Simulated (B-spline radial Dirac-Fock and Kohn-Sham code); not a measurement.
**Conversion-electron coefficients: Am, 18.7 keV**

Z = 95 (americium), transition energy 18.7 keV. Calculated with a B-spline atomic structure program, using a Dirac-Hartree-Slater potential of the neutral atom with a Latter tail (no hole, which puts coefficients of high multipoles low close above an edge), finite nucleus with surface currents. The K shell is not open to conversion at this energy. Subshells that would emit electrons below 1 keV are left out.

```csv
subshell,electron energy (keV),E3,E4,M2,M3,M4
M1,12.57,8790,233000,27500,1.72e+06,6.08e+07
M2,12.96,1.01e+06,5.67e+07,1330,50200,1.43e+06
M3,14.00,908000,4.61e+07,17500,1.47e+07,2.21e+09
M4,14.60,176000,1.56e+08,340,151000,1.92e+07
M5,14.81,314000,1.87e+08,13.7,408000,7.85e+08
N1,17.08,3680,154000,8030,583000,2.71e+07
N2,17.26,318000,2.29e+07,416,20100,794000
N3,17.54,272000,1.65e+07,4910,4.27e+06,7.25e+08
N4,17.82,55500,5.28e+07,108,51300,7.56e+06
N5,17.87,99900,6.28e+07,4.25,132000,2.62e+08
N6,18.24,198,233000,0.144,448,531000
N7,18.25,112,620000,0.0520,14.3,553000
total,,3.38e+06,6.40e+08,64400,2.35e+07,4.39e+09
```

**Question.** For a pure E4 transition, what fraction of decays emits a photon?

**Answer.** 1/(1 + α) = 1.56e-09 with the total α = 6.40e+08; the total includes the outer subshells that are not listed.
